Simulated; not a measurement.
Series: mixed sandwiches, spin qubits among them. Isolated molecules, 0 K electronic values unless said otherwise. Each species was relaxed from one start; no search for lower structures was made at this level. Multiplicities of some members were assumed. In the def2 sets, heavy atoms carry core potentials.

These are r2SCAN-D4/def2-TZVP // r2SCAN-D4/def2-SVP in values and carry that method's errors. All candidates: neutral, multiplicity 1.

| Property | Result |
|---|---|
| HOMO–LUMO gap | 3.90 eV |
| LUMO | -1.13 eV |
| HOMO | -5.02 eV |

Question: Name which member has these values.
A) CpTi(C7H7) (troticene)
B) CpSc(cot)
C) CpY(cot)
D) CpCo(C4H4)

Answer: C, CpY(cot). The others give CpCo(C4H4): 3.50 eV, -1.27 eV, -4.77 eV; CpTi(C7H7) (troticene): 1.93 eV, -2.56 eV, -4.49 eV; CpSc(cot): 3.51 eV, -1.58 eV, -5.08 eV
